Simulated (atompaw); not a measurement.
Building the PAW (atompaw) potential for Sm (Z = 62) (PBE, scalar-relativistic).

samarium (Sm), PAW, made with atompaw 4.2.0.5 (PBE, scalar-relativistic). Core [Kr] 4d10 4f5, reference 5s2 5p6 5d1 6s0 6p0 (charge +2). Waves: 5s (bound); 6s (bound, empty); 5p (bound); 6p (bound, empty); 5d (bound); 5d channel at 0.5 Ry. Local part: bessel scheme, radius 2.65 bohr. Core correction: smooth core density matched at 1.85 bohr. Augmentation charge: sinc compensation charge, radius 2.80 bohr; PAW radius 3.00 bohr; waves and projectors: bloechl.

All-electron outer shells of the reference configuration (PBE, scalar-relativistic, ld1.x):

```tsv
shell	level (eV)	outermost node (bohr)	outermost maximum (bohr)
5s	-60.18	0.68	1.25
5p	-39.40	0.73	1.42
4f	-21.43	–	0.61
5d	-15.14	0.83	1.94
6s	-14.62	1.65	3.15
6p	-10.53	1.93	3.85
```

**Question.** Estimate the cutoffs (Ry, on a coarse ladder) from which the occupation-weighted sum of valence levels, in a spherical-Bessel basis at the reference potential, stays within 10 and 1 mRy of its value at 400 Ry.

**Answer.** 18 Ry and 25 Ry.

**Question.** What does a ghost test show?

**Answer.** No extra level below or beside the all-electron valence levels (s, p, d, f tested).

**Question.** Is the overlap operator S = 1 + Σ q|β⟩⟨β| positive definite (Bessel basis up to 400 Ry)?

**Answer.** Yes: its lowest eigenvalue is 0.45 (s channel).

Timing: the atompaw run behind this took 6.8 s (wall time) on one thread (processor not recorded).
